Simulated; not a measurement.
Consider the ligand exchange at the Si–C bond: `F[SiH](Cl)C(F)(F)F` + `[SH][GeH3]` → `F[SiH](Cl)[S][GeH3]` + `FC(F)F`.

Gas-phase electronic energies from the program, PBE0-D4/def2-TZVP geometries. CCSD(T)/CBS adds triple-zeta CCSD(T) − MP2 to the extrapolated MP2 energy (def2 sets, frozen cores). This one scheme is used for every species. DFT in def2-TZVPP. HSE06 is defined as in plane-wave codes. For Ge outer-core shells are correlated without core-valence functions, which leaves a few kJ/mol of doubt a bond. Scalar relativity is left out up to krypton. Each species was taken in one conformer, which may not be the lowest.

`F[SiH](Cl)C(F)(F)F`:

Cartesian coordinates in Å:
```
F 1.335 -1.514 -0.480
Si -0.107 -0.883 -0.332
Cl -0.957 -0.657 -2.150
C 0.127 0.865 0.446
F 0.723 0.772 1.647
F 0.874 1.676 -0.311
F -1.058 1.467 0.637
H -0.937 -1.726 0.543
```

`[SH][GeH3]`:

```xyz
6

S    -1.455    0.566   -0.726
Ge    0.363   -0.408    0.106
H    -1.173    1.775   -0.213
H     0.363   -0.323    1.640
H     1.631    0.256   -0.453
H     0.271   -1.867   -0.354
```

`F[SiH](Cl)[S][GeH3]`:

```xyz
9

F    -2.922   -0.645   -0.778
Si   -1.569   -0.289   -0.030
Cl   -1.039   -1.897    1.114
S    -0.144    0.141   -1.510
Ge    1.600    0.410   -0.129
H    -1.821    0.834    0.890
H     1.088    0.990    1.198
H     2.524    1.399   -0.847
H     2.282   -0.943    0.091
```

`FC(F)F`:

```xyz
5

F     0.105   -0.899    0.949
C     0.043    0.041    0.009
F     0.192   -0.539   -1.180
F    -1.162    0.607    0.055
H     0.822    0.791    0.168
```

```json
{"level": "PBE0-D4", "ΔE (kJ/mol)": "-115.4"}
{"level": "ωB97M-V", "ΔE (kJ/mol)": "-108.8"}
{"level": "BLYP", "ΔE (kJ/mol)": "-93.3"}
{"level": "r2SCAN", "ΔE (kJ/mol)": "-109.4"}
{"level": "HSE06", "ΔE (kJ/mol)": "-111.8"}
{"level": "RPA@PBE/def2-TZVPP", "ΔE (kJ/mol)": "-105.8"}
{"level": "CCSD/def2-TZVPP", "ΔE (kJ/mol)": "-111.8"}
{"level": "CCSD/CBS(def2)", "ΔE (kJ/mol)": "-114.0"}
```

(1) What does CCSD(T)/CBS give? (Estimate.)

Largest T1 diagnostic among the species: 0.012.

Answers

(1) The program gave: -115.3 kJ/mol. The listed levels differ from it by -0.1, 6.5, 22.0, 5.9, 3.5, 9.5, 3.5, 1.3 kJ/mol.

The D4 term adds −7.1 kJ/mol with B3LYP and −3.8 kJ/mol with PBE0; it sums over pairs of atoms, weighted by their polarisabilities, and B3LYP, whose exchange is more repulsive, gets the larger term. Leaving LDA and LC-ωPBE aside and taking each functional with its dispersion term where it has one, the values, not all of them listed here, spread over 19.3 kJ/mol, from PBE-QIDH to BLYP-D4. From BLYP to BHLYP (50 % exact exchange), in def2-TZVPP and without D4, ΔE moves by −14.5 kJ/mol.

B3LYP here is the variant with VWN-RPA as its local correlation; programs differ in this.

CCSD(T)/CBS has its own doubt, a few kJ/mol and more with outer-core shells, so smaller differences from it don't rank the levels.

Wall-clock times of runs on species here (5 to 9 atoms): BLYP-D4/def2-TZVPP single point (4 runs), 0.6 to 2.6 s each on 2 to 4 threads; LC-wPBE/def2-TZVPP single point (2 runs), 0.7 to 3.6 s each on 4 threads; B97M-V/def2-TZVPP single point (4 runs), 2.5 to 12 s each on 2 to 4 threads; wB97M-V/def2-TZVPP single point (4 runs), 2.4 to 17 s each on 2 to 4 threads; PBE0-D4/def2-TZVP vibrational analysis (4 runs), 11 s to 3 min each on 2 to 4 threads; CCSD(T)/def2-TZVPP single point (4 runs), 4.3 s to 5.8 min each on 2 to 4 threads. They ran on Arm Neoverse V1 or Arm Neoverse V2 (where recorded). Some hosts were shared with other jobs. The program was a development build.
